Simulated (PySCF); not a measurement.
C3H7O (SMILES CC(C)=[OH+]), charge +1, singlet, geometry from GFN2-xTB. Base run: PySCF with B3LYP/STO-3G.

PySCF was given this input:
```python
from pyscf import gto, scf, dft

mol = gto.M(
    atom='''
O    -0.12196456   -0.11943116    1.32799784
C    -0.00798184   -0.01099008    0.06880575
C     0.07373480    1.28361169   -0.60229975
C     0.04849087   -1.25339967   -0.69585394
H    -0.32280816    2.10426178   -0.00494255
H     0.33273813   -2.09663446   -0.06823236
H    -0.40234208    1.26246429   -1.58195675
H     1.13051027    1.50223461   -0.79778580
H     0.69259699   -1.16845430   -1.56935464
H    -0.95587967   -1.46687807   -1.07995797
H    -0.18456204    0.70312382    1.85433503
''',
    basis='sto-3g',
    charge=1,
    verbose=3,
)

mf = dft.RKS(mol)
mf.xc = 'b3lyp'
mf.kernel()
mf.analyze()
```

Each row names what was changed in the base input (with any setting that the change needs).

```csv
change,ΔE vs base (mEh),grid points,electrons on the grid
base,0.000,125096,32.00002
"grids.atom_grid = (150, 974)",0.002,894064,32.00000
grids.level = 1,-0.024,38024,32.00009
"grids.atom_grid = (30, 110)",-0.089,27096,32.00049
grids.level = 2,-0.001,82440,32.00002
grids.prune = dft.gen_grid.treutler_prune,0.000,107272,32.00002
"grids.atom_grid = (50, 194)",-0.005,72680,32.00004
grids.level = 0,-23.872,8688,32.00966
small_rho_cutoff = 0,0.000,125096,32.00002
grids.radi_method = gauss_chebyshev,0.000,122288,32.00002
"grids.atom_grid = (99, 590)",0.002,357672,32.00000
```
